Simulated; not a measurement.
The numbers below are computed, except where a source is named.
All-electron atom: Ts in [Rn] 5f14 6d9 7s2 7p6 (a chosen configuration; the ground configuration is not known). Level of theory: scalar-relativistic Kohn-Sham, TASK exchange with Perdew-Wang LDA correlation, spin-polarised, spherical densities, finite nucleus; open shells are filled with parallel spins first (spin-orbit coupling, left out, can overturn this in heavy ions); meta-GGA in the generalised Kohn-Sham scheme; Fermi nuclear charge, rms radius 6.13 fm (estimated from 0.836 A^(1/3) + 0.57 fm) (a radial shooting solver on a logarithmic mesh with Libxc functionals).

Normalised radial functions P(r) = r R(r), r in bohr:

r           6d up    7s up  7s down
0.001771   0.0002   0.0964   0.0953
0.002439   0.0005   0.0993   0.0982
0.003332   0.0010   0.0954   0.0944
0.004552   0.0022   0.0812   0.0803
0.006268   0.0048   0.0522   0.0516
0.008564   0.0103   0.0079   0.0078
0.0117     0.0215  -0.0491  -0.0486
0.01611    0.0439  -0.1071  -0.1059
0.02201    0.0831  -0.1361  -0.1346
0.03007    0.1449  -0.1037  -0.1026
0.04141    0.2251   0.0089   0.0088
0.05657    0.2839   0.1454   0.1438
0.07791    0.2460   0.1769   0.1750
0.1064     0.0435   0.0027   0.0026
0.1454    -0.2571  -0.2275  -0.2250
0.2002    -0.3735  -0.1568  -0.1551
0.2736    -0.0459   0.2195   0.2172
0.3737     0.4555   0.3003   0.2969
0.5147     0.4511  -0.2015  -0.1995
0.7031    -0.2214  -0.4912  -0.4855
0.9606    -0.8915   0.0014   0.0026
1.323     -0.9795   0.7162   0.7091
1.807     -0.6196   0.8659   0.8633
2.489     -0.2470   0.5403   0.5468
3.4       -0.0651   0.2072   0.2131
4.645     -0.0109   0.0488   0.0513
6.397     -0.0007   0.0048   0.0053
8.739     0.0000   0.0002   0.0002

6d up: eigenvalue -36.523 eV, 3 radial nodes at r = 0.112, 0.281, 0.645 bohr, <r> = 1.33 bohr, 90 % of the charge inside 1.94 bohr. 7s up: eigenvalue -28.965 eV, 6 radial nodes at r = 0.00897, 0.0406, 0.107, 0.230, 0.462, 0.960 bohr, <r> = 1.85 bohr, 90 % of the charge inside 2.65 bohr. 7s down: eigenvalue -28.331 eV, 6 radial nodes at r = 0.00897, 0.0406, 0.107, 0.230, 0.462, 0.960 bohr, <r> = 1.86 bohr, 90 % of the charge inside 2.67 bohr.

The calculation behind this took 0.31 s of wall time on one thread (processor not recorded).
